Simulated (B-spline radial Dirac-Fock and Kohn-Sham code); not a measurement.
Kohn-Sham estimates against Dirac-Fock for the levels of Bh⁹⁰⁺

System: bohrium as Bh⁹⁰⁺, configuration [Ne] 3s2 3p5 (predicted ground configuration).

The density-functional columns are spherical, spin-unpolarised Dirac-Kohn-Sham results without Breit or QED terms: −ε is minus the orbital energy of the initial state and ΔSCF the difference of two total energies. The reference in the last column comes from relaxed Dirac-Fock hole states (ΔSCF) with Breit and QED corrections and a finite nucleus. All numbers are from an atomic code on a B-spline grid, in eV; a selection of levels is shown. For the 1s level of heavy atoms much of the gap between ΔSCF and the reference is the Breit and QED part, -1269.3 eV here; for other levels the error of the functional can be larger.

| level | LDA −ε | LDA ΔSCF | Dirac-Fock |
| --- | --- | --- | --- |
| K | 178242.2 | 179330.5 | 178033.0 |
| L1 | 42433.3 | 42698.7 | 42639.1 |
| L2 | 41600.2 | 41940.9 | 41686.3 |
| M1 | 16676.1 | 16782.2 | 16769.8 |
| M2,3 | 14811.9 | 14914.6 | 14873.4 |

Values without a named source are computed, but for edge energies of neutral atoms, which are taken from tables.
